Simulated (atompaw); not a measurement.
**Building the PAW (atompaw) potential for Hg (Z = 80) (PBE, scalar-relativistic).**

Input for atompaw 4.2.0.5:

```
Hg 80
GGA-PBE scalarrelativistic loggrid 2001 logderivrange -12 5 426
6 6 5 4 0 0
6 0 0
6 1 0
0 0 0
c
c
c
c
v
v
c
c
c
v
v
c
c
v
c
2
1.60 1.50 1.35 1.00
n
n
y
-1.7
n
custom rrkj gramschmidtortho sinc
bessel
1.60
1.20
1.60
1.60
1.60
1.60
PWSCFOUT
UPFDX 0.0125d0 UPFXMIN -7.d0 UPFZMESH 80.d0
END
```

Command:

```bash
atompaw < Hg.input > Hg.log
```

Output (summary file):

```
Completed calculations for Hg (AE)

 Exchange-correlation type: GGA, Perdew-Burke-Ernzerhof

 Radial integration grid is logarithmic
 r0 =   8.5902065E-05 h =   6.8721652E-03   n =      2001 rmax =   8.0000000E+01

 Scalar relativistic calculation

 AEatom converged in  38 iterations
   nz     =  80.00
   delta  =       3.857520660476E-16

 All Electron Orbital energies:
  n  l      occupancy      energy
  1  0      2.0000000E+00 -6.1156384E+03
  2  0      2.0000000E+00 -1.0850217E+03
  3  0      2.0000000E+00 -2.5855263E+02
  4  0      2.0000000E+00 -5.7948711E+01
  5  0      2.0000000E+00 -1.0098701E+01
  6  0      0.0000000E+00 -1.7168184E+00
  2  1      6.0000000E+00 -9.3564905E+02
  3  1      6.0000000E+00 -2.1540598E+02
  4  1      6.0000000E+00 -4.3806373E+01
  5  1      6.0000000E+00 -6.3051262E+00
  6  1      0.0000000E+00 -1.0918593E+00
  3  2      1.0000000E+01 -1.7006550E+02
  4  2      1.0000000E+01 -2.7041073E+01
  5  2      1.0000000E+01 -2.1154238E+00
  4  3      1.4000000E+01 -8.4564715E+00

 Total energy
   Total                    :   -39243.24279918472894

 ---
 Completed calculations for Hg (SC)

 Exchange-correlation type: GGA, Perdew-Burke-Ernzerhof

 Radial integration grid is logarithmic
 r0 =   8.5902065E-05 h =   6.8721652E-03   n =      2001 rmax =   8.0000000E+01

 Scalar relativistic calculation

 SCatom converged in   2 iterations
   nz     =  80.00
   delta  =       1.152948617405E-17

 Valence Electron Orbital energies:
  n  l      occupancy      energy
   5  0      2.0000000E+00 -1.0098701E+01
   6  0      0.0000000E+00 -1.7168184E+00
   5  1      6.0000000E+00 -6.3051262E+00
   6  1      0.0000000E+00 -1.0918593E+00
   5  2      1.0000000E+01 -2.1154238E+00

 Total energy
   Total                    :   -39243.24279918585671
   Valence                  :    -1009.12407276668159

 PAW parameters:
       lmax =            2
         rc =    1.6027359127762846
        irc =         1432
   rc_shape =    1.5066056521932056
    rc_vloc =    1.3590290880568237
    rc_core =    1.0043825283332024
   Vloc: truncated form - Vps(r)=A.sin(qr)/r for r<rc
   Projector type: RRKJ pseudization + Gram-Schmidt ortho.
   Sinc^2 compensation charge shape zeroed at   1.5066E+00

 Number of basis functions     6
 No.   n  nodes  l      Energy         Cp coeff         Occ
  1    5    4    0   -0.1009870E+02  0.1000000E+01  0.2000000E+01
  2    6    5    0   -0.1716818E+01  0.4428607E+00  0.0000000E+00
  3    5    3    1   -0.6305126E+01  0.1000000E+01  0.6000000E+01
  4    6    4    1   -0.1091859E+01  0.1488740E+01  0.0000000E+00
  5    5    2    2   -0.2115424E+01  0.1000000E+01  0.1000000E+02
  6  999    3    2   -0.1700000E+01 -0.1153329E-02  0.0000000E+00

 Eigenvalues of overlap operator (in the basis of projectors):
    1        2.73047403E-01
    2        3.00937719E-01
    3        3.09586791E-01
    4        3.39342038E+00
    5        6.60562642E+00
    6        2.14995253E+01

 Orbital leakage outside PAW augmentation regions
   orb  is_core?  %out_of_sphere
   1 0    T           0.00
   2 0    T           0.00
   3 0    T           0.00
   4 0    T           0.00
   5 0    F           2.10
   6 0    F          86.52
   2 1    T          -0.00
   3 1    T          -0.00
   4 1    T           0.00
   5 1    F           6.93
   6 1    F          94.73
   3 2    T           0.00
   4 2    T           0.00
   5 2    F          32.75
   4 3    T           0.09

 Summary of PAW energies
   Total valence energy     :  -1009.12420559765837
   Smooth energy            :    164.88950013746120
   One center               :  -1174.01370573511963
   Smooth kinetic           :     98.29096112079019
   Vloc energy              :     42.98214560202143
   Smooth exch-corr         :    -43.37649809181018
   One-center xc            :   -696.25467713112494
```

The run took about 14 s on one core of a shared server CPU.
